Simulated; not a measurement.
Two isomers of C2H7ClSi2: A = `C=C[SiH]([SiH3])Cl`, B = `ClC1C[SiH2][SiH2]1`.

Gas-phase electronic energies from the program, PBE0-D4/def2-TZVP geometries. CBS: MP2 limit from def2 TZ/QZ plus the TZ coupled-cluster correction, frozen cores. DFT in def2-TZVPP. B3LYP here is the variant with VWN-RPA as its local correlation; programs differ in this. Each species was taken in one conformer, which may not be the lowest.

(1) Which isomer does CCSD(T)/CBS put lower? Give the gap. (Best estimate.)

(2) Give E(B) − E(A) in kJ/mol with HF/def2-TZVPP, MP2/def2-TZVPP, B3LYP-D4, LDA (SPW92), BLYP-D4, B3LYP, CCSD(T)/def2-SVP. (Estimate.)

(3) Does the order hold for the free energy at 298.15 K (harmonic terms from PBE0-D4)? (Best estimate.)

Largest T1 diagnostic: 0.012.

Answers

(1) Computed: A, by 126.6 kJ/mol.

(2) Computed: HF/def2-TZVPP 168.6, MP2/def2-TZVPP 118.4, B3LYP-D4 137.6, LDA (SPW92) 83.7, BLYP-D4 139.9, B3LYP 144.9, CCSD(T)/def2-SVP 122.3. None reverses the order clearly.

(3) The calculation gave: Yes: G(B) − G(A) = +138.5 kJ/mol, for one conformer each.

The D4 term adds −7.3 kJ/mol with B3LYP and −3.2 kJ/mol with PBE0; it sums over pairs of atoms, weighted by their polarisabilities, and B3LYP, whose exchange is more repulsive, gets the larger term. Leaving LDA and LC-ωPBE aside and taking each functional with its dispersion term where it has one, the values spread over 28.8 kJ/mol, from PBE0-D4 to BLYP-D4. LDA lies −32.5 kJ/mol from PBE without D4.

Wall-clock times of runs on species here (12 atoms): BLYP-D4/def2-TZVPP single point (2 runs), 1.9 to 2.5 s each; PBE0-D4/def2-TZVPP single point (2 runs), 2.8 to 4.1 s each; PBE0-D4/def2-TZVP relaxation (2 runs), 27 to 28 s each; PBE0-D4/def2-TZVP vibrational analysis (2 runs), 2.4 to 3.6 min each. They ran on 4 threads of Arm Neoverse V2 or Intel Xeon Platinum 8581C. The hosts were shared with other jobs. The program was a development build.
